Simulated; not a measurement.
Consider the ligand exchange at a B–C bond: `BC(O)CO` + CH₃SH → `BSC` + `OCCO`.

Calculated with an electronic-structure code (gas phase, PBE0-D4/def2-TZVP geometries, no zero-point term in ΔE). CBS: MP2 limit from def2 TZ/QZ plus the TZ coupled-cluster correction, frozen cores. This one scheme is used for every species. One conformer a species, not always the lowest. Close contacts that the SMILES don't draw, and that count in the energies: O···B 1.68 Å in `BC(O)CO`.

```tsv
level	ΔE (kcal/mol)
HF/def2-TZVPP	-28.6
MP2/def2-TZVPP	-23.8
```

Q: What does CCSD(T)/CBS give? (Estimate.)

A: The calculation gave: -24.3 kcal/mol. The listed levels differ from it by -4.3, 0.5 kcal/mol.

Largest T1 diagnostic among the species: 0.014.

In def2-TZVPP, CCSD(T) changes the Hartree–Fock value by +4.6 kcal/mol (the triples alone add +0.3 kcal/mol) and MP2 changes it by +4.8 kcal/mol.

CCSD(T)/CBS has its own doubt, a few kJ/mol and more with outer-core shells, so smaller differences from it don't rank the levels.

Wall-clock times of runs on species here: PBE0-D4/def2-TZVP vibrational analysis (3 runs), 7.5 s to 1.9 min each. They ran on 2 to 4 threads of Arm Neoverse V2 or Intel Xeon 6975P-C (where recorded). Some shared hosts; development build.
